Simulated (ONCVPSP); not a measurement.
# Before and after: ONCV potential for Pu

| Quantity | Value |
| --- | --- |
| Element | Pu (Z = 94) |
| Generator | ONCVPSP 4.0.1 |
| Type | optimised norm-conserving Vanderbilt (ONCV) |
| Functional | PBE |
| Relativity | scalar-relativistic |
| Frozen core | [Xe] 4f14 5d10 |
| Valence charge | 16 |
| Reference configuration | 5f6 6s2 6p6 7s2 |
| Partial waves | 6s+7s: rc 2.45 bohr, ncon 3, nbas 7, qcut 4.5 1/bohr, 2 projectors; 6p: rc 2.85 bohr, ncon 4, nbas 8, qcut 3.8 1/bohr, 3 projectors, debl 2.9 Ha; d scattering state at 0.33 Ha: rc 3.00 bohr, ncon 4, nbas 8, qcut 3.7 1/bohr, 2 projectors, debl 2.5 Ha; 5f: rc 1.50 bohr, ncon 3, nbas 8, qcut 9.9 1/bohr, 3 projectors, debl 2 Ha |
| Local potential | polynomial inside 1.10 bohr (lpopt 5, dvloc0 0 Ha) |
| Core correction | Teter function, fcfact 5, rcfact 1.75 |

In the d channel the program set the typed energies aside and used 0.050, 2.550 Ha.

All-electron outer shells of the reference configuration (PBE, scalar-relativistic, ld1.x):

| shell | level (eV) | outermost node (bohr) | outermost maximum (bohr) |
| --- | --- | --- | --- |
| 6s | -49.01 | 0.75 | 1.29 |
| 6p | -22.38 | 0.85 | 1.56 |
| 7s | -3.85 | 1.69 | 3.47 |
| 5f | -1.97 | 0.42 | 0.99 |

Change: s: qcut 2.9; p: qcut 2.5; d: qcut 2.4; f: qcut 6.4.

Cutoffs: the cutoffs (Ha) at which the residual kinetic energy of the hardest occupied pseudo-wave falls to 1 and 0.1 mHa per electron; they do not see the model core or the augmentation charge, which bear on the density cutoff. Errors are all-electron minus pseudo energies relative to the spin-unpolarised reference configuration.

Q: What does the change do?

A: The bound ghosts move from s to d, s; of the 3 tests that both files solve, the error grows in 1 and shrinks in 0 by more than 15 % and 0.3 meV (median size 8.5 → 50.3 meV).

| quantity | base | changed |
| --- | --- | --- |
| cutoffs, loose and tight | 41 Ha, 47 Ha | not determined |
| bound ghosts | s | s, d |
| GHOST(+) flags under 300 eV | p at 45.0 eV, d at 69.0 eV | p at 46.5 eV |
| tests with a reliable result | 3 of 4 | 3 of 4 |
| error for 5f6 6s2 6p6 7s1, meV [ΔE 6.33 eV] | -8.5 | -8.2 |
| error for 5f6 6s2 6p6 7s0, meV [ΔE 18.05 eV] | -49 | -50 |
| error for 5f6 6s2 6p6 6d1 7s1, meV [ΔE 2.56 eV] | -1.3 | +216 |
| s: phases at 2.48 bohr within 0.05 rad from the reference energy up to (Ha; the scan ends near 5) | 2.9 | 2.2 |
| p: phases at 2.90 bohr within 0.05 rad from the reference energy up to (Ha; the scan ends near 5) | to the end of the scan | to the end of the scan |
| d: phases at 3.04 bohr within 0.05 rad from the reference energy up to (Ha; the scan ends near 5) | to the end of the scan | 4.8 |
| f: phases at 1.52 bohr within 0.05 rad from the reference energy up to (Ha; the scan ends near 5) | to the end of the scan | to the end of the scan |
| rms error of d²Exc/dni dnj with the model core, mHa | 3.90 | 4.11 |

 A true bound ghost makes a file unfit for plane-wave use even where its test errors are small: the radial tests pick states by their node count and pass the ghost by.

The phases are scanned on a grid, which can step over a narrow ghost, so a range of agreement may be shorter than given.

Of two timed runs behind this, the shorter needed 7.7 s of wall time and the longer 7.8 s, on one thread (processor not recorded).
